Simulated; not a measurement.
The numbers below are computed, except where a source is named.
Species: Ac XXXII. Configuration: [Kr] 4d10 4f12 (the NIST ground configuration).

Level of theory: scalar-relativistic Kohn-Sham, BLYP, spin-polarised, spherical densities, finite nucleus; open shells are filled with parallel spins first (spin-orbit coupling, left out, can overturn this in heavy ions); Fermi nuclear charge, rms radius 5.6697 fm (a radial shooting solver on a logarithmic mesh with Libxc functionals).

Energy parts (eV):
| part | energy |
|---|---|
| total | -686657.46 |
| kinetic | 797872.33 |
| electron-nucleus | -1673119.35 |
| Hartree | 199727.96 |
| exchange-correlation | -11138.40 |

Orbitals (lengths in bohr, moments of r in powers of bohr; r(90%) holds 90 % of the orbital's charge):
1s down: occ. 1; eigenvalue (eV) -107967.2; <1/r> 115.7; r(90%) 0.0264
1s up: occ. 1; eigenvalue (eV) -107967.2; <1/r> 115.7; r(90%) 0.0264
2s up: occ. 1; eigenvalue (eV) -20709.92; <1/r> 27.26; r(90%) 0.0939
2s down: occ. 1; eigenvalue (eV) -20709.83; <1/r> 27.26; r(90%) 0.0939
2p up: occ. 3; eigenvalue (eV) -17556.38; <1/r> 23.17; r(90%) 0.0909
2p down: occ. 3; eigenvalue (eV) -17556.30; <1/r> 23.17; r(90%) 0.0909
3s up: occ. 1; eigenvalue (eV) -5859.783; <1/r> 10.09; r(90%) 0.228
3s down: occ. 1; eigenvalue (eV) -5857.399; <1/r> 10.09; r(90%) 0.227
3p up: occ. 3; eigenvalue (eV) -4975.140; <1/r> 8.930; r(90%) 0.237
3p down: occ. 3; eigenvalue (eV) -4972.647; <1/r> 8.933; r(90%) 0.237
3d up: occ. 5; eigenvalue (eV) -4168.657; <1/r> 8.318; r(90%) 0.222
3d down: occ. 5; eigenvalue (eV) -4166.730; <1/r> 8.321; r(90%) 0.222
4s up: occ. 1; eigenvalue (eV) -2115.611; <1/r> 4.462; r(90%) 0.474
4s down: occ. 1; eigenvalue (eV) -2112.018; <1/r> 4.459; r(90%) 0.475
4p up: occ. 3; eigenvalue (eV) -1819.733; <1/r> 3.983; r(90%) 0.510
4p down: occ. 3; eigenvalue (eV) -1816.360; <1/r> 3.980; r(90%) 0.510
4d up: occ. 5; eigenvalue (eV) -1510.547; <1/r> 3.634; r(90%) 0.535
4d down: occ. 5; eigenvalue (eV) -1507.223; <1/r> 3.631; r(90%) 0.535
4f up: occ. 7; eigenvalue (eV) -1183.128; <1/r> 3.335; r(90%) 0.537
4f down: occ. 5; eigenvalue (eV) -1179.403; <1/r> 3.332; r(90%) 0.538

The highest occupied level is 4f down at -1179.4 eV. The density falls to 0.001 e/bohr^3 at r = 1.15 bohr.

Run time: the calculation behind this took 0.2 s of wall time on one thread (processor not recorded).
